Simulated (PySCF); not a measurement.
**Electron correlation in Pu⁷¹⁺ (plutonium, charge +71)**

Starting occupation: [Ar] 3d5, 3d3/2 with m_j = -3/2, -1/2, +1/2, +3/2, 3d5/2 with m_j = +5/2. Calculation: PySCF 2.14, in an even-tempered Gaussian basis (15 s from 26 bohr⁻², ratio 2.8; 13 p from 34 bohr⁻², ratio 2.8; 8 d from 34 bohr⁻², ratio 2.8; 3 f from 110 bohr⁻², ratio 3); X2C-1e with screened-nucleus spin-orbit coupling, Gaussian nucleus. Frozen: [Ne]; 13 electrons correlated; the 72 highest virtual spinors left out.

MP2 pair energies summed by pair of shells (mhartree):

```csv
pair,energy,share (%)
3p3/2-3p3/2,-127.35,23.6
3d3/2-3p3/2,-111.54,20.7
3d3/2-3d3/2,-73.77,13.7
3d5/2-3p3/2,-33.78,6.3
3p1/2-3p3/2,-32.90,6.1
3d3/2-3d5/2,-31.88,5.9
3p3/2-3s1/2,-29.17,5.4
3d3/2-3s1/2,-27.85,5.2
3d3/2-3p1/2,-25.88,4.8
3p1/2-3s1/2,-13.66,2.5
3s1/2-3s1/2,-9.21,1.7
3p1/2-3p1/2,-8.95,1.7
3d5/2-3s1/2,-7.04,1.3
3d5/2-3p1/2,-6.67,1.2
```

Total MP2 correlation energy: -539.63 mhartree.

At this charge the one-electron X2C treatment keeps the bare 1/r₁₂, with no two-electron picture change or Breit term. The effect here is smaller than on the frozen 1s shell.

Timing: the PySCF run behind this took 1.1 s (wall time) on one thread of Arm Neoverse V2. The host was shared, so the time is rough. Work shared with other runs, such as the integrals, isn't counted.
